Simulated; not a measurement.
Consider the isomerisation: `C[SiH]([SiH3])C=S` → `[SiH3][SiH2]CC=S`.

Calculated with an electronic-structure code (gas phase, PBE0-D4/def2-TZVP geometries, no zero-point term in ΔE). CCSD(T)/CBS adds triple-zeta CCSD(T) − MP2 to the extrapolated MP2 energy (def2 sets, frozen cores). DFT in def2-TZVPP. B3LYP here is the variant with VWN-RPA as its local correlation; programs differ in this. Each species was taken in one conformer, which may not be the lowest.

`C[SiH]([SiH3])C=S`:

```xyz
13

C    -0.529   -1.259   -1.242
Si    0.541   -0.303   -0.050
Si   -0.633    0.390    1.862
C     1.201    1.274   -0.835
S     0.595    1.932   -2.178
H    -0.922   -2.161   -0.767
H    -1.366   -0.645   -1.578
H     0.049   -1.551   -2.122
H     1.720   -1.101    0.398
H    -1.813    1.201    1.459
H    -1.105   -0.787    2.641
H     0.242    1.218    2.735
H     2.020    1.792   -0.324
```

`[SiH3][SiH2]CC=S`:

Cartesian coordinates in Å:
```
Si -1.218 0.051 1.665
Si 0.572 0.877 0.403
C 1.141 -0.396 -0.905
C 0.047 -0.602 -1.863
S -1.150 -1.678 -1.716
H -2.477 0.007 0.880
H -0.895 -1.305 2.181
H -1.413 0.968 2.823
H 1.742 1.163 1.280
H 0.194 2.139 -0.292
H 1.376 -1.313 -0.359
H 2.039 0.005 -1.384
H 0.041 0.085 -2.714
```

(1) Is it downhill or uphill in electronic energy at CCSD(T)/CBS, and by how much? (Best estimate.)

(2) What do these levels give: PBE0-D4, ωB97X-V, B3LYP, CCSD/def2-TZVPP, HF/CBS(def2), CCSD/CBS(def2)? (An estimate is asked.)

Largest T1 diagnostic among the species: 0.016.

## Answers

(1) The program gave: Uphill: ΔE = +18.4 kJ/mol.

(2) The calculation gave: PBE0-D4 13.6, ωB97X-V 14.1, B3LYP 18.3, CCSD/def2-TZVPP 18.0, HF/CBS(def2) 16.1, CCSD/CBS(def2) 18.9 kJ/mol.

Wall-clock times of runs on species here (13 atoms): PBE0-D4/def2-TZVPP single point (2 runs), 3.9 to 6.5 s each; wB97X-V/def2-TZVPP single point (2 runs), 9.5 to 15 s each; PBE0-D4/def2-TZVP relaxation (2 runs), 46 to 70 s each; CCSD(T)/def2-TZVPP single point (2 runs), 3.5 to 6 min each. They ran on 4 threads of Arm Neoverse V1 or Arm Neoverse V2. The hosts were shared, and the program was a development build.
